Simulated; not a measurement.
Task: The plutonium ion Pu20+, 74 electrons, occupied as [Xe] 4f14 5d6 (the NIST ground configuration). All-electron calculation, scalar-relativistic Kohn-Sham, LDA (Slater exchange, VWN5 correlation), spin-polarised, spherical densities, finite nucleus; open shells are filled with parallel spins first (spin-orbit coupling, left out, can overturn this in heavy ions); Fermi nuclear charge, rms radius 5.8948 fm. Program: a radial shooting solver on a logarithmic mesh with Libxc functionals. Some entries of the table are withheld. Estimate them.

| orbital | occ. | eigenvalue (eV) | <r> (bohr) |
|---|---|---|---|
| 1s up | 1 | -122526.5 | 0.01323 |
| 1s down | 1 | -122526.5 | 0.01323 |
| 2s up | 1 | -23459.77 | 0.05552 |
| 2s down | 1 | -23458.71 | 0.05552 |
| 2p up | 3 | -19442.17 | 0.05200 |
| 2p down | 3 | -19441.23 | 0.05200 |
| 3s up | 1 | -6287.824 | 0.1433 |
| 3s down | 1 | -6287.225 | 0.1432 |
| 3p up | 3 | -5177.617 | 0.1479 |
| 3p down | 3 | -5176.989 | 0.1479 |
| 3d up | 5 | -4241.936 | 0.1346 |
| 3d down | 5 | -4241.078 | 0.1346 |
| 4s up | 1 | -1936.047 | 0.3089 |
| 4s down | 1 | -1934.992 | 0.3089 |
| 4p up | 3 | -1572.228 | 0.3332 |
| 4p down | 3 | -1571.163 | 0.3331 |
| 4d up | 5 | -1216.408 | 0.3446 |
| 4d down | 5 | -1215.173 | 0.3444 |
| 4f up | 7 | -843.8665 | (1) |
| 4f down | 7 | -842.5785 | (2) |
| 5s up | 1 | -746.0788 | 0.6221 |
| 5s down | 1 | -741.6067 | 0.6209 |
| 5p up | 3 | -625.3506 | (3) |
| 5p down | 3 | -620.3819 | (4) |
| 5d up | 5 | (5) | 0.7617 |
| 5d down | 1 | (6) | 0.7619 |

Result: 
(1) 4f up <r> (bohr): 0.3369
(2) 4f down <r> (bohr): 0.3364
(3) 5p up <r> (bohr): 0.6872
(4) 5p down <r> (bohr): 0.6864
(5) 5d up eigenvalue (eV): -497.8068
(6) 5d down eigenvalue (eV): -492.6863

Timing: the calculation behind this took 0.29 s of wall time on one thread (processor not recorded).
